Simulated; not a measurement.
Basis-set extrapolation for C$_{2}$H$_{6}$Cl$_{2}$S$_{2}$Si (`CS[Si](Cl)(Cl)SC`) (PBE0-D4/def2-TZVP geometry, frozen core, the Gaussian-basis code of the program). Multiplicity 1, RHF reference.

|  | def2-TZVPP | def2-QZVPP |
| --- | --- | --- |
| HF | -2082.484479 | -2082.544685 |
| MP2 correlation | -1.198711 | -1.303596 |
| CCSD(T) correlation | -1.339832 | not run |

Energies in hartree. Use E(X) = E(∞) + A·exp(−7.88·√X) for Hartree–Fock and E(X) = E(∞) + B·X^(−2.97) for correlation, with X = 3 and 4, and add CCSD(T) minus MP2 of the smaller set to the MP2 limit.

Problem. What is the CCSD(T) energy at the basis-set limit?

Solution. HF limit: -2082.544685 + (-0.060206) × 0.13774 = -2082.55298. MP2 limit: -1.303596 + (-0.104885) × 0.74074 = -1.38129. Higher-order term: -1.339832 − (-1.198711) = -0.14112. Total: -2084.07539 hartree, 659.2 kJ/mol below CCSD(T)/def2-TZVPP.

Wall-clock times of runs on this molecule (13 atoms): PBE0-D4/def2-TZVPP single point, 9 s; PBE0-D4/def2-TZVP vibrational analysis, 1.9 min. They ran on one NVIDIA H100 GPU, with 2 threads of AMD EPYC 7R13. The hosts and some GPUs were shared, and the program was a development build.
